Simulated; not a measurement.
A set of 12 reactions (ligand exchange), with CCSD(T)/CBS values in kJ/mol:

| reaction | ΔE |
| --- | --- |
| `[CH3][Sn][CH3]` + CH₃OH → `C[O][Sn][CH3]` + CH₄ | -101.7 |
| `C[Si](C)(F)Br` + H₂Se → `C[Si](C)(F)[SeH]` + HBr | 42.7 |
| `C=CC[SiH](F)Cl` + `C[SeH]` → `C[Se][SiH](F)Cl` + `C=CC` | -56.4 |
| `[NH2][Ge][Cl]` + H₂S → `[SH][Ge][Cl]` + NH₃ | -21.3 |
| `C[SiH2][TeH]` + H₂S → `S[SiH2][TeH]` + CH₄ | -61.1 |
| `BC1[SiH2][SiH2]1` + `C[SiH2]N[SiH3]` → `BN([SiH3])[SiH2]C` + `C1[SiH2][SiH2]1` | -68.8 |
| `F[Si](F)(F)[SiH2]Cl` + H₂S → `F[Si](F)(F)S` + `[SiH3]Cl` | -71.9 |
| `CO[SiH2]O[SiH3]` + H₂S → `CO[SiH2]S` + `O[SiH3]` | 68.6 |
| `C[Si](C)(F)Br` + H₂S → `C[Si](C)(F)S` + HBr | 46.8 |
| `N[CH]([SiH3])[ZnH]` + `NC(N)=O` → `NC(=O)N[SiH3]` + `N[CH2][ZnH]` | -59.5 |
| `C=C(S)S[SiH2]F` + `OC[SeH]` → `F[SiH2]OC[SeH]` + `C=C(S)S` | -46.2 |
| `F[SiH2][SiH2]Cl` + NH₃ → `N[SiH2][SiH2]F` + HCl | 53.4 |

Computed with an electronic-structure code on PBE0-D4/def2-TZVP structures; ΔE is electronic, products minus reactants. CCSD(T)/CBS adds triple-zeta CCSD(T) − MP2 to the extrapolated MP2 energy (def2 sets, frozen cores). This one scheme is used for every species. Functionals use def2-TZVPP. B3LYP here is the variant with VWN-RPA as its local correlation; programs differ in this. Elements past krypton have def2 core potentials. For Br, Ge, Se, Sn, Te outer-core shells are correlated without core-valence functions, which leaves a few kJ/mol of doubt a bond. Scalar relativity is left out up to krypton. One conformer a species, not always the lowest.

Q: Give the mean, mean absolute and largest difference (level minus CCSD(T)/CBS, kJ/mol) for: PBE0-D4, ωB97X-V, ωB97M-V, PBE, PBE0, B3LYP, HF/def2-TZVPP, MP2/def2-TZVPP, SCS-MP2/def2-TZVPP, CCSD/def2-TZVPP, CCSD(T)/def2-TZVPP, MP2/def2-QZVPP, MP2/CBS(def2), CCSD/CBS(def2). (Estimate.)

A: The calculation gave: 
```json
{"level": "PBE0-D4", "mean": "0.7", "mean absolute": "4.9", "largest": "-10.6"}
{"level": "ωB97X-V", "mean": "0.7", "mean absolute": "2.0", "largest": "4.8"}
{"level": "ωB97M-V", "mean": "0.5", "mean absolute": "1.6", "largest": "4.1"}
{"level": "PBE", "mean": "0.2", "mean absolute": "7.0", "largest": "-18.4"}
{"level": "PBE0", "mean": "0.7", "mean absolute": "4.6", "largest": "-13.0"}
{"level": "B3LYP", "mean": "-0.6", "mean absolute": "2.3", "largest": "-5.5"}
{"level": "HF/def2-TZVPP", "mean": "0.4", "mean absolute": "8.3", "largest": "16.2"}
{"level": "MP2/def2-TZVPP", "mean": "-0.7", "mean absolute": "1.6", "largest": "-8.1"}
{"level": "SCS-MP2/def2-TZVPP", "mean": "-0.5", "mean absolute": "3.1", "largest": "-6.0"}
{"level": "CCSD/def2-TZVPP", "mean": "1.0", "mean absolute": "4.0", "largest": "6.9"}
{"level": "CCSD(T)/def2-TZVPP", "mean": "0.5", "mean absolute": "2.6", "largest": "5.7"}
{"level": "MP2/def2-QZVPP", "mean": "-1.0", "mean absolute": "1.8", "largest": "-8.1"}
{"level": "MP2/CBS(def2)", "mean": "-1.2", "mean absolute": "2.9", "largest": "-8.1"}
{"level": "CCSD/CBS(def2)", "mean": "0.4", "mean absolute": "1.7", "largest": "-3.2"}
```

The largest T1 diagnostic in the set is 0.017, for `C[O][Sn][CH3]` (customary mark 0.02).

CCSD(T)/CBS is a level of theory with its own doubt, and the functionals carry their triple-zeta basis error, so these figures describe this set and don't rank the functionals.

Wall-clock times of runs on species here (2 to 15 atoms): PBE0-D4/def2-TZVPP single point (40 runs), 0.2 to 7 s each on 2 to 4 threads, plus one NVIDIA H100 GPU for 3 of the runs; wB97X-V/def2-TZVPP single point (40 runs), 0.45 to 16 s each on 2 to 4 threads, plus one NVIDIA H100 GPU for 3 of the runs; wB97M-V/def2-TZVPP single point (40 runs), 0.7 to 23 s each on 2 to 4 threads, plus one NVIDIA H100 GPU for 3 of the runs; CCSD(T)/def2-TZVPP single point (38 runs), 0.25 s to 7.1 min each on 2 to 4 threads, plus one NVIDIA H100 GPU for 7 of the runs; MP2/def2-QZVPP single point (27 runs), 3.6 to 45 s each on 2 to 4 threads, plus one NVIDIA H100 GPU for 4 of the runs; PBE0-D4/def2-TZVP vibrational analysis (34 runs), 1.5 s to 5.1 min each on 2 to 4 threads, plus one NVIDIA H100 GPU for 4 of the runs. They ran on various AMD EPYC, Arm Neoverse and Intel Xeon processors (where recorded). Some hosts and some GPUs were shared, so the times are rough. The program was a development build.
